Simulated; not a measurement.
Species: Lr8+. Configuration: [Rn] 5f9.

All-electron calculation, scalar-relativistic Kohn-Sham, LDA (Slater exchange, VWN5 correlation), spin-polarised, spherical densities, finite nucleus; open shells are filled with parallel spins first (spin-orbit coupling, left out, can overturn this in heavy ions); Fermi nuclear charge, rms radius 5.95 fm (estimated from 0.836 A^(1/3) + 0.57 fm). Program: a radial shooting solver on a logarithmic mesh with Libxc functionals.

Energy parts (hartree):
part                       energy
total                 -37457.1911
kinetic                46549.0182
electron-nucleus      -96683.6971
Hartree                13236.5084
exchange-correlation    -559.0207

Orbitals (lengths in bohr, moments of r in powers of bohr; <r^-3> diverges for s and p1/2):
orbital,occ.,eigenvalue (hartree),<r^-3>
1s up,1,-5651.025,-
1s down,1,-5651.025,-
2s up,1,-1109.809,-
2s down,1,-1109.806,-
2p up,3,-880.5648,78050
2p down,3,-880.5622,78050
3s up,1,-293.7020,-
3s down,1,-293.6653,-
3p up,3,-231.6387,19810
3p down,3,-231.5998,19810
3d up,5,-186.9138,1955
3d down,5,-186.8816,1955
4s up,1,-83.16630,-
4s down,1,-83.13945,-
4p up,3,-62.98388,5528
4p down,3,-62.95880,5528
4d up,5,-45.95079,508.0
4d down,5,-45.92300,508.0
4f up,7,-29.06516,118.1
4f down,7,-29.02695,118.1
5s up,1,-23.30097,-
5s down,1,-23.19409,-
5p up,3,-16.70747,1491
5p down,3,-16.57973,1498
5d up,5,-10.71007,118.5
5d down,5,-10.57223,118.9
5f up,7,-5.10183,18.47
5f down,2,-4.97010,18.34
6s up,1,-6.99699,-
6s down,1,-6.89481,-
6p up,3,-5.16287,321.1
6p down,3,-5.09050,312.8

The highest occupied level is 5f down at -135.24 eV. The density falls to 0.001 e/bohr^3 at r = 2.69 bohr. For comparison, the ionisation energy in NIST's Atomic Spectra Database is 143 eV (theoretical). In exact Kohn-Sham theory the highest level is minus the ionisation energy, but local and semilocal functionals leave it too shallow, through self-interaction and a potential that decays too fast; potentials with the right tail come closer. Summed over all electrons, <r^2> = 33.81 bohr^2, which gives a Langevin (diamagnetic) susceptibility term of -26.8 x 10^-6 cm^3/mol. The electron density at the nucleus is 1.774e+07 e/bohr^3 (large components only). The spin density at the nucleus is -28.2 e/bohr^3 (1s 0.0, 2s -9.0, 3s -36.4, 4s 24.8, 5s -106.5, 6s 98.8). Spin moment in Bohr magnetons: 5.

The calculation behind this needed 0.41 s of wall time on one thread (processor not recorded).
